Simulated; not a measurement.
Al3+, configuration [Ne] (the NIST ground configuration).

Calculated with a radial shooting solver on a logarithmic mesh with Libxc functionals: scalar-relativistic Kohn-Sham, LDA (Slater exchange, Perdew-Zunger correlation), spin-polarised, spherical densities, point nucleus.

Energy parts (eV):
part                      energy
total                  -6525.071
kinetic                 6531.583
electron-nucleus      -15283.437
Hartree                 2682.674
exchange-correlation    -455.890

Orbitals (lengths in bohr, moments of r in powers of bohr; r(max) is where P^2 peaks):
orbital  occ.  eigenvalue (eV)      <r^4>   r(max)
1s          2        -1539.898  0.0009951  0.07862
2s          2        -141.9992     0.4083   0.4973
2p          6        -104.2125     0.4571   0.4262
3s          0         -32.1814      34.52    1.778
3p          0         -24.8156      58.25    1.975
3d          0         -15.9351      146.7    2.312

The highest occupied level is 2p at -104.21 eV. The density falls to 0.001 e/bohr^3 at r = 1.98 bohr. Summed over all electrons, <r^2> = 3.688 bohr^2, which gives a Langevin (diamagnetic) susceptibility term of -2.92 x 10^-6 cm^3/mol. For comparison, the ionisation energy in NIST's Atomic Spectra Database is 119.99 eV (measured). In exact Kohn-Sham theory the highest level is minus the ionisation energy, but local and semilocal functionals leave it too shallow, through self-interaction and a potential that decays too fast; potentials with the right tail come closer.

Timing: the calculation behind this took 0.08 s (wall time) on one thread (processor not recorded).
